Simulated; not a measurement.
Consider the redistribution: `Cl[SiH2][NH][GeH2][Cl]` + `[CH3][AlH][CH]=O` → `O=[CH][GeH2][Cl]` + `[CH3][AlH][NH][SiH2]Cl`.

Computed with an electronic-structure code on PBE0-D4/def2-TZVP structures; ΔE is electronic, products minus reactants. CCSD(T)/CBS adds triple-zeta CCSD(T) − MP2 to the extrapolated MP2 energy (def2 sets, frozen cores). Functionals use def2-TZVPP. B3LYP here is the variant with VWN-RPA as its local correlation; programs differ in this. For Ge outer-core shells are correlated without core-valence functions, which leaves a few kJ/mol of doubt a bond. Scalar relativity is left out up to krypton. Each species was taken in one conformer, which may not be the lowest.

```csv
level,ΔE (kJ/mol),difference from CCSD(T)/CBS
PBE-D4,-89.4,-6.9
r2SCAN-D4,-93.2,-10.7
PBE0-D4,-86.4,-3.9
B3LYP-D4,-87.2,-4.7
ωB97X-V,-82.7,-0.2
ωB97M-V,-84.5,-2.0
B2PLYP,-87.1,-4.6
PBE,-90.7,-8.2
r2SCAN,-93.6,-11.1
PBE0,-87.7,-5.2
B3LYP,-89.3,-6.8
HF/def2-TZVPP,-79.3,3.2
MP2/def2-TZVPP,-84.5,-2.0
SCS-MP2/def2-TZVPP,-82.6,-0.1
CCSD/def2-TZVPP,-82.9,-0.4
CCSD(T)/def2-TZVPP,-83.5,-1.0
HF/def2-QZVPP,-79.4,3.1
MP2/def2-QZVPP,-84.0,-1.5
SCS-MP2/def2-QZVPP,-82.1,0.4
HF/CBS(def2),-79.4,3.1
MP2/CBS(def2),-83.6,-1.1
CCSD/CBS(def2),-82.0,0.5
CCSD(T)/CBS,-82.5,0
```

Largest T1 diagnostic among the species: 0.014.

From PBE to PBE0 (25 % exact exchange), in def2-TZVPP and without D4, ΔE moves by +3.0 kJ/mol. In def2-TZVPP, CCSD(T) changes the Hartree–Fock value by −4.2 kJ/mol (the triples alone add −0.6 kJ/mol) and MP2 changes it by −5.2 kJ/mol.

CCSD(T)/CBS has its own doubt, a few kJ/mol and more with outer-core shells, so smaller differences from it don't rank the levels.

Wall times of runs on species here (7 to 12 atoms): PBE-D4/def2-TZVPP single point (4 runs), 2.8 to 4.4 s each on 2 to 4 threads, plus one NVIDIA H100 GPU for one of the runs; PBE0-D4/def2-TZVP vibrational analysis (2 runs), 2.1 to 2.2 min each on 2 threads. They ran on various AMD EPYC and Arm Neoverse processors. The hosts and some GPUs were shared with other jobs. The program was a development build.
